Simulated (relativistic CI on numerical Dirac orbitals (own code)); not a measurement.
# Pa⁵⁴⁺: sensitivity of the levels to the model

Base calculation: Dirac-Coulomb-Breit CI, KLI orbitals optimised for each configuration, model QED (radiative potential, 1s self-energy scaled to tabulated hydrogen-like ionisation energies), unscaled Slater integrals.

CI space (outside the closed core [Ar] 3d10): 4s²4p⁶4d, 4s²4p⁶4f, 4s²4p⁵4d², 4s²4p⁵4d4f, 4s4p⁶4d², 4s4p⁶4d4f, 4s²4p⁶5s, 4s²4p⁶5p, 4s²4p⁶5d, 4p⁶4d²4f, 4s²4p⁵4d5s, 4s²4p⁶5f, 4s4p⁶4f5s, 4s²4p⁵4d5p, 4s²4p⁶5g, 4s²4p⁵4d5d, 4s4p⁶4d5s, 4p⁶4d³, 4p⁵4d⁴, 4p⁵4d³4f, 4p⁶4d4f², 4p⁶4f³, 4p⁵4d²4f², 4p⁵4d4f³, 4p⁶4f²5s, 4s4p⁶4f², 4s4p⁵4f³, 4s4p⁶4f5p, 4s4p⁵4f²5p, 4p⁶4f²5p. Double excitations out of closed p, d and f shells are left out; levels of such configurations are missing from the list, as are those of other unlisted configurations, and high levels can miss mixing partners. These lack a partner that the ground configuration has and come out too high: 4s²4p⁵4d5s, 4s²4p⁵4d5p, 4s²4p⁵4d5d, 4s²4p⁶5d, 4s²4p⁶5f.

The lowest level and the first level of each name with at least 55 % of one term (blank where a level has no safe partner in the second run):

```tsv
Level	Base (eV)	Shift (eV)
4s²4p⁶4d ²D3/2	0.000	0.000
4s²4p⁶4d ²D5/2	57.426	+0.007
4s²4p⁵4d² ⁴D°1/2	218.227	+1.114
4s²4p⁵4d² ⁴G°9/2	273.569	+0.950
4s²4p⁵4d² ²H°11/2	279.732	+0.353
4s²4p⁵4d² ²G°9/2	290.753	-0.758
4s²4p⁵4d² ²P°1/2	315.967	-3.290
4s²4p⁵4d² ⁴G°11/2	330.699	+0.804
4s²4p⁶4f ²F°5/2	341.251	-3.085
4s²4p⁵4d4f ⁴G5/2	524.813	+2.337
4s²4p⁵4d4f ⁴D1/2	538.492	+1.027
4s²4p⁵4d4f ⁴I13/2	559.044	+0.837
```

At this charge energies of transitions that change n are usually good to better than 1 %, and those within a shell (Δn = 0) to a few per cent.

Q: One thing was changed in a second run, which moved the levels as shown. Which?
A. non-relativistic limit
B. valence Slater integrals scaled by 0.9
C. Breit term removed
D. configuration mixing switched off
E. QED terms removed

A: B. Valence Slater integrals scaled by 0.9. Scaling acts on the splittings between terms and on the mixing, and leaves the fine structure of pure LS terms nearly alone; in jj coupling it moves the levels of one term differently.

LS names give the leading component of a level, which can be under half, so a name can repeat, a term be missing and a line seem to break the LS rules.

Time and hardware: two timed runs behind this needed 16 s of wall time each, on one thread of Arm Neoverse V1. The hosts were shared with other jobs, which can slow a run.
